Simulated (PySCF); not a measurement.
Ga(F)(OH)2(OH2) (FGaH₄O₃), SMILES O.[Ga]([F])([OH])[OH] (of its parts, which are bonded in the computed structure), neutral, multiplicity 1. Atoms are numbered in the order given.

```xyz
9

Ga     0.1475    -0.1176    -0.1250
F      1.2340     1.2090     0.3349
O      0.6489    -1.7859     0.2433
H      1.4127    -1.8396     0.8276
O     -1.0315     0.2149    -1.4381
H     -1.1075    -0.4689    -2.1106
O     -1.2633     0.6579     1.2090
H     -1.9558     0.8757     0.5603
H     -0.8603     1.5019     1.4703
```

Geometry: ωB97X-D3(BJ)/def2-SVP. The structure was generated by enumeration; whether it is a known compound was not checked. Other conformers were not sampled.

Method: PBE/pcSseg-1 in PySCF.

GIAO shieldings, no solvent; atoms listed in one row are averaged. δ = σ(ref) − σ: ¹⁹F against CFCl3 (σ = 133.6 ppm); ¹⁷O against H2O (σ = 334.3 ppm); ¹H against TMS (σ = 31.49 ppm), references at their B3LYP-D3(BJ)/def2-TZVP geometries, non-relativistic.

Q: Estimate the chemical shifts. (Estimate from the structure and the level; the computed values follow.)

A: 
| nucleus | atoms | count | δ (ppm) |
|---|---|---|---|
| ¹⁹F | F2 | 1 | -213.3 |
| ¹⁷O | O7 | 1 | 57.1 |
| ¹⁷O | O3 | 1 | 27.4 |
| ¹⁷O | O5 | 1 | 24.0 |
| ¹H | H8 | 1 | 3.48 |
| ¹H | H9 | 1 | 3.00 |
| ¹H | H6 | 1 | 1.23 |
| ¹H | H4 | 1 | 1.13 |
